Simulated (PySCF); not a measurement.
`C[OH]->[Li+](<-[OH]C)(<-[OH]C)<-[OH]C`, [C4H16LiO4]+, charge +1

Cartesian coordinates in Å; atom numbers follow the order of the lines, from 1:
```xyz
25

Li    0.006   -0.441   -0.256
O     0.386   -0.626    1.575
C     1.394    0.089    2.273
H     0.026   -1.270    2.191
H     0.980    0.605    3.142
H     1.806    0.822    1.586
H     2.194   -0.579    2.601
O     1.610   -0.421   -1.229
C     2.284    0.764   -1.624
H     2.164   -1.156   -1.504
H     3.269    0.832   -1.156
H     1.678    1.605   -1.300
H     2.399    0.807   -2.710
O    -1.018    1.094   -0.623
C    -1.293    2.212    0.209
H    -1.503    1.231   -1.441
H    -0.965    3.142   -0.260
H    -0.745    2.069    1.135
H    -2.360    2.280    0.434
O    -1.024   -1.923   -0.787
C    -2.352   -2.095   -0.316
H    -0.847   -2.656   -1.382
H    -3.066   -2.088   -1.143
H    -2.570   -1.264    0.348
H    -2.455   -3.031    0.237
```

Total charge +1.

Method: GIAO HCTH407/def2-SVP magnetisability, rotational g tensor and spin-rotation constants, non-relativistic, gas phase (PySCF 2.14.0). Geometry: GFN2-xTB.

For an ion the centre-of-mass motion in the field is neglected.

Q: Give the nuclear spin-rotation constants along the inertial axes (H = +C I·J) beside the isotropic shieldings.

A: Rotational constants 1.1542, 0.8944, 0.8760 GHz. A star marks the isotopologue with that one atom substituted, in its own axes.
```
atom  isotope  Caa (kHz)  Cbb (kHz)  Ccc (kHz)  mean (kHz)  σ (ppm)
 Li1      7Li      0.028      0.020      0.015       0.021     91.8
  H4       1H     -0.093     -0.121     -0.068      -0.094     30.9
  H5       1H     -0.141      0.035     -0.093      -0.067     27.7
  H6       1H     -0.067     -0.103     -0.024      -0.065     28.2
  H7       1H     -0.125     -0.073      0.000      -0.066     27.8
 H10       1H     -0.166     -0.035     -0.099      -0.100     31.1
 H11       1H     -0.022     -0.099     -0.054      -0.058     27.8
 H12       1H     -0.139      0.013     -0.081      -0.069     28.1
 H13       1H     -0.139     -0.027     -0.035      -0.067     27.9
 H16       1H     -0.133     -0.117     -0.040      -0.097     30.8
 H17       1H     -0.045     -0.110     -0.025      -0.060     27.7
 H18       1H     -0.114     -0.098      0.009      -0.068     28.1
 H19       1H     -0.015     -0.067     -0.089      -0.057     27.7
 H22       1H     -0.163     -0.016     -0.120      -0.100     31.2
 H23       1H     -0.082     -0.093     -0.017      -0.064     28.0
 H24       1H     -0.125      0.025     -0.106      -0.069     28.3
 H25       1H     -0.093     -0.100     -0.001      -0.065     28.0
  O2     17O*     -0.060     -0.058     -0.036      -0.051    329.0
  C3     13C*      0.153      0.174      0.184       0.170    140.1
```
For the geometry as given, no vibrational averaging.

The PySCF run behind this (25 atoms in its input) took 57 s on one thread of Arm Neoverse V1, with a peak memory of 0.71 GiB. The host was shared with other jobs, which can slow a run.
